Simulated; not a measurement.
Values are calculated unless marked as measured or tabulated.
Problem. Species: Lv. Configuration: [Rn] 5f14 6d10 7s2 7p4 (a chosen configuration; the ground configuration is not known). Level of theory: Dirac Kohn-Sham, Wu-Cohen GGA, spin-unpolarised, spherical densities, finite nucleus; open shells fill j = l - 1/2 first; Fermi nuclear charge, rms radius 6.12 fm (estimated from 0.836 A^(1/3) + 0.57 fm) (a radial shooting solver on a logarithmic mesh with Libxc functionals). Some entries of the table are withheld. Estimate them.

orbital,occ.,eigenvalue (hartree),r(max) (bohr)
1s1/2,2,(1),0.004764
2s1/2,2,-1603.906,0.03223
2p1/2,2,-1570.027,0.02033
2p3/2,4,-1080.574,0.03314
3s1/2,2,-433.5744,0.09352
3p1/2,2,-415.5150,0.08445
3p3/2,4,-296.4278,0.1091
3d3/2,4,-266.6816,(2)
3d5/2,6,-247.3326,(3)
4s1/2,2,-126.2769,0.2075
4p1/2,2,-117.0861,(4)
4p3/2,4,-82.75027,(5)
4d3/2,4,-68.16003,0.2320
4d5/2,6,-62.85034,0.2432
4f5/2,6,-43.75828,0.1977
4f7/2,8,-42.17776,0.2024
5s1/2,2,-34.10667,0.4116
5p1/2,2,-29.86575,0.4135
5p3/2,4,-19.76980,0.4962
5d3/2,4,(6),0.5098
5d5/2,6,(7),0.5322
6s1/2,2,-6.87665,0.8033
6p1/2,2,-5.25500,0.8356
5f5/2,6,-4.66499,0.5619
5f7/2,8,-4.35150,0.5737
6p3/2,4,-2.94937,1.023
6d3/2,4,-1.02641,1.182
6d5/2,6,-0.82258,1.250
7s1/2,2,(8),1.754
7p1/2,2,-0.35837,1.995
7p3/2,2,-0.13180,2.750

Solution. 
(1) 1s1/2 eigenvalue (hartree): -7752.735
(2) 3d3/2 r(max) (bohr): 0.08220
(3) 3d5/2 r(max) (bohr): 0.08808
(4) 4p1/2 r(max) (bohr): 0.2012
(5) 4p3/2 r(max) (bohr): 0.2460
(6) 5d3/2 eigenvalue (hartree): -13.51791
(7) 5d5/2 eigenvalue (hartree): -12.12837
(8) 7s1/2 eigenvalue (hartree): -0.73812

Cost: the run behind this took 0.12 s on one thread (processor not recorded).
